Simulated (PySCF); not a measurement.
A GIAO shielding run with PySCF 2.14.0 with density-fitted response routines (density fitting, non-relativistic, gas phase) on SMILES C#[C][Al]([F])[C]#C, C4H2AlF:

```
$ OMP_NUM_THREADS=1 python probes_run.py task.json out

{"job": {"kind": "nmr", "xc": "CAM-B3LYP", "basis": "pcSseg-2", "pop": false}, "charge": 0, "multiplicity": 1}
C      2.261484     1.550313     0.927881
C      1.471151     0.779865     0.407359
Al     0.239792    -0.416109    -0.387376
F      0.686751    -1.184510    -1.789057
C     -1.467698    -0.779298     0.344810
C     -2.564088    -1.000650     0.833069
H      2.961623     2.228424     1.384913
H     -3.532609    -1.198192     1.261031
```

Hardware: 1 thread of an Arm Neoverse V2, shared host.

Task: How large is the calculation?

Result: 48 electrons, 251 basis functions and 706 auxiliary functions.

Task: How long does it take, and how much memory does it need?

Result: 25 s of wall time, with 13 SCF cycles and 6 response iterations; peak memory 1.1 GiB. Times on a shared host scatter by some tens of per cent.

Task: And these other runs on the same molecule and hardware: GIAO shielding at B3LYP/pcSseg-2; GIAO shielding at B97-D/pcSseg-2; GIAO shielding at BLYP/pcSseg-2; GIAO shielding at BP86/pcSseg-2; GIAO shielding at HF/pcSseg-2; GIAO shielding at KT2/pcSseg-2?

Result: B3LYP/pcSseg-2: 251 functions, 17 s; B97-D/pcSseg-2: 251 functions, 25 s; BLYP/pcSseg-2: 251 functions, 25 s; BP86/pcSseg-2: 251 functions, 23 s; HF/pcSseg-2: 251 functions, 11 s; KT2/pcSseg-2: 251 functions, 25 s.
